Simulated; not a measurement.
Program: an electronic-structure code. Geometries: PBE0-D4/def2-TZVP. ΔE: electronic, gas phase. CCSD(T)/CBS adds triple-zeta CCSD(T) − MP2 to the extrapolated MP2 energy (def2 sets, frozen cores). This one scheme is used for every species. Functionals use def2-TZVPP. One conformer a species, not always the lowest.

Consider the ligand exchange at a B–Cl bond: `CNB(C)Cl` + NH₃ → `CNB(C)N` + HCl.

`CNB(C)Cl`:

Z-matrix (Å, degrees):
```
C
N 1 1.444
H 1 1.088 2 109.4
H 1 1.094 2 111.3 3 119.6
H 1 1.094 2 111.3 3 -119.6
B 2 1.389 1 129.4 3 0.4
H 2 1.008 1 114.1 3 -179.7
Cl 6 1.788 2 118.9 1 -0.0
C 6 1.565 2 122.8 1 180.0
H 9 1.093 6 113.2 2 0.2
H 9 1.094 6 110.5 2 121.6
H 9 1.094 6 110.5 2 -121.2
```

NH₃:

```xyz
4

N     0.158    0.151   -0.179
H    -0.712   -0.147   -0.604
H     0.638   -0.685    0.133
H    -0.083    0.681    0.649
```

`CNB(C)N`:

```xyz
14

C    -0.334   -1.773   -0.704
N     0.393   -0.950    0.225
B     0.285    0.453    0.391
C    -0.711    1.307   -0.493
N     1.084    1.104    1.365
H    -0.947   -2.528   -0.198
H     0.331   -2.296   -1.402
H    -1.005   -1.152   -1.297
H     1.037   -1.463    0.805
H    -1.748    0.978   -0.365
H    -0.485    1.216   -1.560
H    -0.677    2.371   -0.245
H     1.740    0.639    1.966
H     1.038    2.095    1.514
```

HCl:

Cartesian coordinates in Å:
```
Cl -0.316 0.555 0.027
H 0.316 -0.555 -0.027
```

| level | ΔE (kJ/mol) |
| --- | --- |
| PBE | 16.8 |
| r2SCAN | 16.6 |

What does CCSD(T)/CBS give? (Estimate.)

The program gave: +15.7 kJ/mol. The listed levels differ from it by 1.1, 0.9 kJ/mol.

Largest T1 diagnostic among the species: 0.011.

In def2-TZVPP, CCSD(T) changes the Hartree–Fock value by +3.4 kJ/mol (the triples alone add +2.1 kJ/mol) and MP2 changes it by +7.2 kJ/mol.

CCSD(T)/CBS has its own doubt, a few kJ/mol and more with outer-core shells, so smaller differences from it don't rank the levels.

Wall-clock times of runs on species here (2 to 14 atoms): PBE0-D4/def2-TZVPP single point (4 runs), 0.2 to 3.1 s each; PBE0-D4/def2-TZVP vibrational analysis (3 runs), 1.5 s to 2.7 min each; PBE0-D4/def2-TZVP relaxation (4 runs), 0.65 to 28 s each; CCSD(T)/def2-TZVPP single point (4 runs), 0.25 s to 3.6 min each. They ran on 2 to 4 threads of various AMD EPYC and Arm Neoverse processors (where recorded). Some hosts were shared with other jobs. The program was a development build.
